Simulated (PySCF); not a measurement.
# Fm²⁺ (fermium, charge +2) across methods

[Rn] 5f12, one real determinant. Calculation: PySCF 2.14, in cc-pVDZ-X2C; the spin-free X2C one-electron Hamiltonian (Gaussian nucleus).

| method | E (hartree) | mean ε 6p β (eV) | mean ε 5f α (eV) | mean ε 5f β (eV) | Σ⟨r²⟩ (bohr²) | ⟨S²⟩ |
| --- | --- | --- | --- | --- | --- | --- |
| LDA | -34708.72 | -39.868 | -20.171 | -19.045 | 52.64 | 2.001 |
| PBE0 | -34727.61 | -41.301 | -22.143 | -20.891 | 52.32 | 2.001 |
| PBE | -34728.86 | -39.483 | -19.945 | -18.851 | 52.62 | 2.001 |
| UHF | -34717.53641 | -45.550 | -27.775 | -25.953 | 51.93 | 2.003 |

Q: Estimate the same row for r2SCAN.

A: E (hartree) = -34727.32; mean ε 6p β (eV) = -40.099; mean ε 5f α (eV) = -20.042; mean ε 5f β (eV) = -18.875; Σ⟨r²⟩ (bohr²) = 52.37; ⟨S²⟩ = 2.002.

⟨L²⟩ = 24.01 against 30 for a pure H term, so this real determinant mixes terms. Spin-orbit coupling, absent here, splits the open shell strongly.
